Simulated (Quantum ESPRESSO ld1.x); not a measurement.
Results of a calculation; reference values are marked as such.
Species: Rn3+. Configuration: [Hg] 6p3.

Level of theory: scalar-relativistic Kohn-Sham, PW91, spin-unpolarised, spherical densities, point nucleus (ld1.x of Quantum ESPRESSO 7.5).

Energy parts (hartree):
total: -23556.363
kinetic: 27036.484
electron-nucleus: -59027.679
Hartree: 8855.404
exchange-correlation: -420.571

Orbitals (lengths in bohr, moments of r in powers of bohr):
orbital  occ.  eigenvalue (hartree)      <r>
1s          2              -3626.87  0.01503
2s          2              -661.388  0.06321
2p          6              -560.759  0.05800
3s          2              -163.082   0.1631
3p          6              -134.643   0.1660
3d         10              -107.459   0.1506
4s          2              -39.7618   0.3565
4p          6              -30.4543   0.3816
4d         10              -20.2494   0.3987
4f         14              -9.12698   0.4071
5s          2              -8.56768   0.7682
5p          6              -5.84961   0.8698
5d         10              -2.84550    1.069
6s          2              -1.87644    1.773
6p          3              -1.27411    2.160

The highest occupied level is 6p at -34.670 eV. For comparison, the ionisation energy in NIST's Atomic Spectra Database is 37 eV (theoretical). In exact Kohn-Sham theory the highest level is minus the ionisation energy, but local and semilocal functionals leave it too shallow, through self-interaction and a potential that decays too fast; potentials with the right tail come closer. The density falls to 0.001 e/bohr^3 at r = 3.78 bohr. Summed over all electrons, <r^2> = 48.56 bohr^2, which gives a Langevin (diamagnetic) susceptibility term of -38.5 x 10^-6 cm^3/mol.

Beside tabulated values, note that spin-unpolarised runs miss the spin-polarisation part of the exchange energy of open shells, and scalar-relativistic runs lack spin-orbit coupling.

The run behind this took 0.78 s of wall time on one thread (processor not recorded).
